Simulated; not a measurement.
CH$_{7}$ClO$_{3}$Si$_{2}$, SMILES `O[SiH](O)C[SiH](O)Cl`. Total charge 0; spin multiplicity 1. Geometry: relaxed with PBE0-D4/def2-TZVP. It is one conformer, not always the lowest.

```xyz
14

O     1.749    0.573    0.408
Si    1.027   -0.833   -0.093
O     0.550   -1.782    1.157
C    -0.494   -0.276   -0.973
Si   -1.596    0.860    0.018
O    -0.717    1.957    0.842
Cl   -2.845    1.856   -1.285
H     2.657    0.554    0.711
H     2.010   -1.581   -0.922
H     1.177   -2.384    1.558
H    -1.078   -1.143   -1.295
H    -0.188    0.268   -1.873
H    -2.490    0.116    0.928
H     0.239    1.814    0.818
```

What is the dipole moment at PBE/def2-TZVPP? (Estimate.)

The program gave: 5.29 D, with components (4.43, -2.88, 0.35) D in this frame, pointing from negative to positive charge.

And with r2SCAN, B3LYP, ωB97M-V? (An estimate is asked.)

The program gave: r2SCAN 5.43 D, B3LYP 5.49 D, ωB97M-V 5.50 D.

Give the Mulliken charges with PBE, r2SCAN, B3LYP in def2-TZVPP. (Best estimate.)

The program gave:
| atom | PBE | r2SCAN | B3LYP |
| --- | --- | --- | --- |
| O1 | -0.36 | -0.43 | -0.40 |
| Si2 | 0.46 | 0.61 | 0.59 |
| O3 | -0.33 | -0.39 | -0.37 |
| C4 | -0.30 | -0.33 | -0.34 |
| Si5 | 0.53 | 0.65 | 0.63 |
| O6 | -0.36 | -0.42 | -0.40 |
| Cl7 | -0.24 | -0.27 | -0.27 |
| H8 | 0.18 | 0.20 | 0.18 |
| H9 | -0.10 | -0.11 | -0.10 |
| H10 | 0.18 | 0.20 | 0.18 |
| H11 | 0.10 | 0.08 | 0.10 |
| H12 | 0.11 | 0.09 | 0.11 |
| H13 | -0.09 | -0.10 | -0.09 |
| H14 | 0.20 | 0.22 | 0.20 |

B3LYP here is the variant with VWN-RPA as its local correlation; programs differ in this.

Wall-clock times of runs on this molecule (14 atoms): PBE0-D4/def2-TZVPP single point, 7.5 s; wB97M-V/def2-TZVPP single point, 10 s; PBE0-D4/def2-TZVP relaxation, 98 s. They ran on one NVIDIA H100 GPU, with 2 threads of AMD EPYC 7R13. The hosts and some GPUs were shared, so the times are rough. The program was a development build.
